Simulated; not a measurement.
Reactions of `O[CH2][SnH2][Cl]`.

Program: an electronic-structure code. Geometries: PBE0-D4/def2-TZVP. ΔE: electronic, gas phase. CBS: MP2 limit from def2 TZ/QZ plus the TZ coupled-cluster correction, frozen cores. This one scheme is used for every species. Elements past krypton have def2 core potentials. For I, Sn outer-core shells are correlated without core-valence functions, which leaves a few kJ/mol of doubt a bond. Each species was taken in one conformer, which may not be the lowest.

**Question.** Order these by ΔE at CCSD(T)/CBS, lowest first. (Best estimate.)
A. `O[CH2][SnH2][Cl]` + H₂ → `O[CH2][SnH3]` + HCl
B. `O[CH2][SnH2][Cl]` + H₂S → `O[CH2][SnH2][SH]` + HCl
C. `O[CH2][SnH2][Cl]` + `C=N` → `C=NCO` + `[Cl][SnH3]`
D. `O[CH2][SnH2][Cl]` + silanol → `[SiH3][O][SnH2][Cl]` + CH₃OH
E. `O[CH2][SnH2][Cl]` + HI → `[Cl][SnH2][I]` + CH₃OH

**Answer.** E (-34.0 kcal/mol), D (-17.1 kcal/mol), C (+1.4 kcal/mol), B (+6.0 kcal/mol), A (+19.7 kcal/mol).

Largest T1 diagnostic: 0.013, for `[SiH3][O][SnH2][Cl]`.

Wall-clock times of runs on species here: PBE0-D4/def2-TZVP vibrational analysis (12 runs), 0.15 s to 1.7 min each. They ran on 2 to 4 threads of various Arm Neoverse and Intel Xeon processors (where recorded). Some shared hosts; development build.
